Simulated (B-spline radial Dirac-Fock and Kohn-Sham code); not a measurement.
# Relativistic shifts of the levels of Rn²⁹⁺

System: the Rn²⁹⁺ ion in the configuration [Kr] 4d10 4f11.

Both columns are ΔSCF binding energies of the configuration average from a radial finite-basis atomic code: non-relativistic Hartree-Fock with a point nucleus, and Dirac-Fock with a finite nucleus and the Coulomb interaction alone, averaged over the two j levels with weights 2j+1.

| shell | Hartree-Fock (eV) | Dirac-Fock (eV) | shift (eV) | shift (%) |
| --- | --- | --- | --- | --- |
| 1s | 88720.4 | 99905.7 | +11185.29 | +12.61 |
| 2s | 15995.0 | 19052.0 | +3056.98 | +19.11 |
| 2p | 15442.4 | 16494.6 | +1052.21 | +6.81 |
| 3s | 4610.2 | 5398.8 | +788.59 | +17.11 |
| 3p | 4345.4 | 4653.8 | +308.35 | +7.10 |
| 3d | 3857.7 | 3844.6 | -13.04 | -0.34 |
| 4s | 1726.4 | 1951.6 | +225.26 | +13.05 |
| 4p | 1605.4 | 1695.4 | +90.00 | +5.61 |
| 4d | 1382.9 | 1385.9 | +2.96 | +0.21 |
| 4f | 1086.4 | 1070.3 | -16.07 | -1.48 |

Relativity binds 1s, 2s, 2p, 3s, 3p, 4s, 4p, 4d more strongly, among those listed most of all 2s in relative terms, and 3d, 4f more weakly, because the contracted s and p shells screen the nucleus better.

Values without a named source are computed, but for edge energies of neutral atoms, which are taken from tables.
